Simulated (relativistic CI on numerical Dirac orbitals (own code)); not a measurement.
**What each ingredient does to the levels of Ds54+**

Base calculation: Dirac-Coulomb-Breit CI, KLI orbitals optimised for each configuration, model QED (radiative potential, 1s self-energy scaled to tabulated hydrogen-like ionisation energies), unscaled Slater integrals.

CI space (outside the closed core [Ar] 3d10): 4s²4p⁶4d¹⁰4f¹⁰, 4s²4p⁶4d⁹4f¹¹, 4s²4p⁶4d⁸4f¹², 4s²4p⁶4d¹⁰4f⁹5s, 4s²4p⁵4d¹⁰4f¹¹, 4s²4p⁶4d¹⁰4f⁸5s², 4s²4p⁶4d¹⁰4f⁹5p, 4s²4p⁶4d¹⁰4f⁸5s5p, 4s²4p⁶4d⁹4f¹⁰5s, 4s²4p⁴4d¹⁰4f¹², 4s4p⁶4d¹⁰4f¹¹, 4s²4p⁵4d⁹4f¹², 4p⁶4d¹⁰4f¹², 4s4p⁶4d⁹4f¹², 4p⁶4d¹⁰4f¹¹5s, 4p⁶4d¹⁰4f¹¹5p, 4p⁶4d¹⁰4f¹⁰5s². Levels of other configurations are missing.

Variants: (1) only the first configuration; (2) one mean potential for all configurations. Shifts of the energy above 4s²4p⁶4d¹⁰4f¹⁰ ⁵I8, in cm⁻¹, for the lowest level and the first level of each name with at least 55 % of one term (blank where a level changes its place among those of its configuration and J or its character, or is not in the variant):

| Level | Base | Δ(1) | Δ(2) |
| --- | --- | --- | --- |
| 4s²4p⁶4d¹⁰4f¹⁰ ⁵I8 | 0 | 0 | 0 |
| 4s²4p⁶4d¹⁰4f¹⁰ ⁵I7 | 272259 | -171 | +214 |
| 4s²4p⁶4d¹⁰4f¹⁰ ³L9 | 348161 | -1528 | +119 |
| 4s²4p⁶4d¹⁰4f¹⁰ ³M10 | 380673 | -2546 | +92 |
| 4s²4p⁶4d¹⁰4f¹⁰ ⁵I6 | 571037 |  | +376 |
| 4s²4p⁶4d¹⁰4f¹⁰ ⁵F2 | 625654 | +5008 | +288 |
| 4s²4p⁶4d¹⁰4f¹⁰ ³M9 | 650811 | -2161 | +303 |

At this charge energies of transitions that change n are usually good to better than 1 %, and those within a shell (Δn = 0) to a few per cent.

Ionisation energy from the two ground configurations alone: base 3195.68 eV.

LS names give the leading component of a level, which can be under half, so a name can repeat, a term be missing and a line seem to break the LS rules.

Time and hardware: 3 timed runs behind this took 0.16 to 20 s of wall time each, on one thread (processor not recorded).
